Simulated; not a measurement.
Species: Cn I. Configuration: [Rn] 5f14 6d10 7s2 (a chosen configuration; the ground configuration is not known). All-electron calculation, non-relativistic Kohn-Sham, PBEsol, spin-polarised, spherical densities, point nucleus; relativity is left out, which matters for an element this heavy. Program: a radial shooting solver on a logarithmic mesh with Libxc functionals.

Unscreened Slater integrals over Kohn-Sham orbitals (eV). They are taken over the spin-up orbitals. Empty in this configuration: 7p.

F0(7s,7s): 7.2976
F0(7s,6d): 8.9295
G2(7s,6d): 1.4102
F0(7s,6p): 9.2030
G1(7s,6p): 0.46744
F0(7s,6s): 9.2633
G0(7s,6s): 0.29169
F0(7s,7p): 5.9785
G1(7s,7p): 3.6110
F0(6d,6d): 14.801
F2(6d,6d): 7.8294
F4(6d,6d): 5.2395
F0(6d,6p): 16.602
F2(6d,6p): 8.5133
G1(6d,6p): 10.303
G3(6d,6p): 6.4615
F0(6d,6s): 17.043
G2(6d,6s): 7.4055
F0(6d,7p): 6.6998
F2(6d,7p): 1.6668
G1(6d,7p): 0.58882
G3(6d,7p): 0.47554
F0(6p,6p): 19.369
F2(6p,6p): 10.636
F0(6p,6s): 20.131
G1(6p,6s): 14.020
F0(6p,7p): 6.8112
F2(6p,7p): 1.1701
G0(6p,7p): 0.15161
G2(6p,7p): 0.20854
F0(6s,6s): 21.016
F0(6s,7p): 6.8372
G1(6s,7p): 0.22338
F0(7p,7p): 5.1983
F2(7p,7p): 2.6891

The run behind this took 0.4 s on one thread (processor not recorded).
